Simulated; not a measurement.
Cartesian coordinates in Å:
```
O 0.3492 0.0053 1.5746
C -0.2652 -0.0323 0.3509
F -1.5902 -0.4096 0.5073
C -0.2373 1.3772 -0.2013
F -0.7458 1.3898 -1.4791
C 0.3787 -1.0437 -0.5824
F 0.5597 -2.2225 0.1161
H 0.5139 -0.9040 1.8526
H 0.7906 1.7457 -0.2255
H -0.8500 2.0176 0.4369
H -0.2624 -1.2368 -1.4420
H 1.3588 -0.6868 -0.9080
```

The species carries charge 0 and has multiplicity 1.

(1) List the ωB97M-V/def2-TZVPP orbital energies in eV (the Gaussian-basis code of the program). (Best estimate.)

## Answers

(1) Computed: Occupied: -677.95, -677.76, -677.55, -527.10, -285.57, -284.03, -283.98, -37.11, -36.81, -36.54, -32.68, -25.08, -23.09, -20.38, -18.85, -18.08, -17.92, -17.03, -16.64, -16.56, -16.20, -14.99, -14.49, -14.18, -13.41, -12.85, -12.71, -12.27, -11.73. Lowest empty: 2.53, 2.80, 3.63, 4.07, 4.50, 4.94, 4.97, 5.88.

Wall times of runs on this molecule (12 atoms): B97M-V/def2-TZVPP single point, 9.5 s; wB97M-V/def2-TZVPP single point, 12 s. They ran on 4 threads of Arm Neoverse V2. The hosts were shared, so the times are rough. The program was a development build.
